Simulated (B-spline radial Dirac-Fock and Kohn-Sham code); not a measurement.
## Photoelectron lines of Md⁷⁺ at 5750 eV

System: the Md⁷⁺ ion in the configuration [Rn] 5f8.

Level of theory: the independent-particle Dirac-Slater model, thresholds from Dirac-Fock; a radial atomic solver. The asymmetry parameter β is from the dipole term alone. Kinetic energies are from the vacuum level. Open shells are spread statistically over j, without multiplet splitting.

```csv
subshell,electrons,binding (eV),kinetic (eV),σ (kb),β
M3 (3p3/2),4,5690.1,59.88,53.2,0.26
M4 (3d3/2),4,5018.9,731.1,86.7,0.65
M5 (3d5/2),6,4746.3,1003.7,115,0.95
N1 (4s),2,2156.9,3593.1,4.68,1.59
N2 (4p1/2),2,1953.1,3796.9,5.98,1.62
N3 (4p3/2),4,1555.2,4194.8,15.3,1.58
N4 (4d3/2),4,1236.3,4513.7,16.1,1.37
N5 (4d5/2),6,1166.0,4584.0,21.4,1.37
N6 (4f5/2),6,744.5,5005.5,7.48,1.05
N7 (4f7/2),8,725.5,5024.5,9.08,1.01
O1 (5s),2,599.6,5150.4,1.45,1.64
O2 (5p1/2),2,512.8,5237.2,1.75,1.71
O3 (5p3/2),4,409.4,5340.6,4.10,1.66
O4 (5d3/2),4,279.4,5470.6,3.53,1.44
O5 (5d5/2),6,263.6,5486.4,4.64,1.40
O6 (5f5/2),3.43,120.0,5630.0,0.665,1.06
O7 (5f7/2),4.57,117.3,5632.7,0.800,1.01
P1 (6s),2,173.2,5576.8,0.357,1.64
P2 (6p1/2),2,141.5,5608.5,0.389,1.72
P3 (6p3/2),4,119.0,5631.0,0.867,1.67
```

Branching ratios of the spin-orbit partners (statistical value in brackets): 3d 1.33 (1.50), 4p 2.57 (2.00), 4d 1.33 (1.50), 4f 1.21 (1.33), 5p 2.34 (2.00), 5d 1.31 (1.50), 5f 1.20 (1.33), 6p 2.23 (2.00).

Run: 10 s of CPU time on 1 thread of Neoverse-N1 (shared host), peak memory 0.43 GiB.

Values without a named source are computed, but for edge energies of neutral atoms, which are taken from tables.
